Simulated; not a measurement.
Valence configurations of the dubnium ion Db+ (all share [Rn]). Method: scalar-relativistic Kohn-Sham, PBE, spin-unpolarised, spherical densities, finite nucleus; Fermi nuclear charge, rms radius 5.96 fm (estimated from 0.836 A^(1/3) + 0.57 fm); computed with a radial shooting solver on a logarithmic mesh with Libxc functionals. Energies are relative to 5f14 6d2 7s2; eigenvalues in eV.

| valence | E (eV) | e(5f) | e(6d) | e(7p) | e(7s) |
|---|---|---|---|---|---|
| 5f14 6d2 7s2 | 0.000 | -32.314 | -10.644 | - | -13.368 |
| 5f14 6d1.5 7s2 7p0.5 | 2.161 | -34.095 | -11.872 | -7.236 | -14.279 |
| 5f14 6d1 7s2 7p1 | 4.643 | -35.906 | -13.102 | -7.814 | -15.173 |
| 5f14 6d2 7s1 7p1 | 6.879 | -34.219 | -12.119 | -7.498 | -14.526 |
| 5f14 6d2 7p2 | 14.035 | -36.041 | -13.496 | -8.286 | - |
| 5f13.5 6d2.5 7s1.5 7p0.5 | 14.916 | -36.076 | -12.047 | -7.185 | -14.276 |
| 5f13 6d3 7s2 | 23.906 | -37.921 | -11.916 | - | -13.966 |
| 5f13 6d2.5 7s2 7p0.5 | 26.617 | -39.758 | -13.206 | -7.444 | -14.901 |
| 5f12.5 6d1.5 7s2 7p2 | 51.606 | -48.266 | -17.753 | -9.228 | -17.875 |
| 5f12 6d2 7s2 7p2 | 67.450 | -51.173 | -18.462 | -9.318 | -18.164 |

NIST lists [Rn] 5f14 6d2 7s2 as the ground configuration; this level of theory agrees among the configurations tried. The energies are those of spherical spin-averaged densities, not of single terms.

Time and hardware: 10 timed runs behind this needed 0.21 to 0.23 s of wall time each (median 0.22 s), on one thread (processor not recorded).
